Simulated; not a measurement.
Reactions of C$_{2}$H$_{7}$NSi$_{2}$ (`[SiH3]N=C1C[SiH2]1`).

Calculated with an electronic-structure code (gas phase, PBE0-D4/def2-TZVP geometries, no zero-point term in ΔE). CCSD(T)/CBS adds triple-zeta CCSD(T) − MP2 to the extrapolated MP2 energy (def2 sets, frozen cores). This one scheme is used for every species. Double bonds are as drawn, so ΔE can hold a change between cis and trans. Functionals use def2-TZVPP. Elements past krypton have def2 core potentials. For Te outer-core shells are correlated without core-valence functions, which leaves a few kJ/mol of doubt a bond. Each species was taken in one conformer, which may not be the lowest. Close contacts that the SMILES don't draw, and that count in the energies: O···B 1.68 Å in `BCO`.

| reaction | ωB97M-V (kJ/mol) | CCSD/CBS(def2) (kJ/mol) | CCSD(T)/CBS(def2) (kJ/mol) |
| --- | --- | --- | --- |
| `[SiH3]/N=C1\C[SiH2]1` + `C#C` → `C#C[SiH3]` + `N=C1C[SiH2]1` | -1 | -3 | -2 |
| `[SiH3]/N=C1\C[SiH2]1` + `BCO` → `BCO[SiH3]` + `N=C1C[SiH2]1` | -49 | -59 | -51 |
| `[SiH3]/N=C1\C[SiH2]1` + `OB(O)[TeH]` → `OB(O)[Te][SiH3]` + `N=C1C[SiH2]1` | -31 | -33 | -34 |
| `[SiH3]/N=C1\C[SiH2]1` + `OCF` → `FCO[SiH3]` + `N=C1C[SiH2]1` | -47 | -49 | -47 |
| `[SiH3]/N=C1\C[SiH2]1` + `N[SiH2]S` → `N[SiH2]S[SiH3]` + `N=C1C[SiH2]1` | -30 | -29 | -30 |
| `[SiH3]/N=C1\C[SiH2]1` + `[CH3][AlH][TeH]` → `[CH3][AlH][Te][SiH3]` + `N=C1C[SiH2]1` | -27 | -30 | -31 |

Largest T1 diagnostic: 0.014, for `[SiH3]/N=C1\C[SiH2]1`.

Wall times of runs on species here (4 to 12 atoms): PBE0-D4/def2-TZVPP single point (14 runs), 0.4 to 5.5 s each; wB97M-V/def2-TZVPP single point (14 runs), 1.1 to 18 s each; PBE0-D4/def2-TZVP relaxation (14 runs), 2.4 to 58 s each; PBE0-D4/def2-TZVP vibrational analysis (11 runs), 6 s to 2.5 min each. They ran on 2 to 4 threads of various AMD EPYC, Arm Neoverse and Intel Xeon processors (where recorded). Some hosts were shared, and the program was a development build.
